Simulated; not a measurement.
One change: `CCB(Cl)Cl` becomes `C[CH2][Ga]([Cl])[Cl]`.

PBE0-D4/def2-TZVP geometries, multiplicity 1. Each molecule was computed in one conformer, which needn't be the lowest.

Scalar relativity is left out up to krypton.

```
                                          property  `CCB(Cl)Cl`
               LUMO energy (B3LYP/def2-TZVPP) / eV        -1.36
                 LUMO energy (PBE/def2-TZVPP) / eV        -2.13
                HOMO energy (PBE0/def2-TZVPP) / eV        -8.87
              HOMO–LUMO gap (PBE0/def2-TZVPP) / eV         7.70
             LUMO energy (ωB97M-V/def2-TZVPP) / eV         0.93
size of the dipole moment (ωB97M-V/def2-TZVPP) / D         1.45
```

Q: Give the same properties after the change, and the shifts. (Estimate.)

A: The calculation gave: 
```
                                          property  `C[CH2][Ga]([Cl])[Cl]`  shift
               LUMO energy (B3LYP/def2-TZVPP) / eV                   -1.43  -0.07
                 LUMO energy (PBE/def2-TZVPP) / eV                   -1.95   0.18
                HOMO energy (PBE0/def2-TZVPP) / eV                   -8.41   0.46
              HOMO–LUMO gap (PBE0/def2-TZVPP) / eV                    7.24  -0.46
             LUMO energy (ωB97M-V/def2-TZVPP) / eV                    0.56  -0.37
size of the dipole moment (ωB97M-V/def2-TZVPP) / D                    2.96   1.51
```

Dipoles are sizes alone; their direction can turn.

B3LYP here is the variant with VWN-RPA as its local correlation; programs differ in this.

Positive LUMOs are unbound, so they and the gaps depend on the basis.

Wall-clock times of runs on species here (10 atoms): PBE0-D4/def2-TZVPP single point (2 runs), 3.2 to 5.5 s each; B97M-V/def2-TZVPP single point (2 runs), 8.5 to 15 s each; wB97M-V/def2-TZVPP single point (2 runs), 12 to 18 s each; PBE0-D4/def2-TZVP relaxation (2 runs), 32 to 71 s each; PBE0-D4/def2-TZVP vibrational analysis (2 runs), 2.4 to 3.9 min each. They ran on 4 threads of Arm Neoverse V1. The hosts were shared, so the times are rough. The program was a development build.
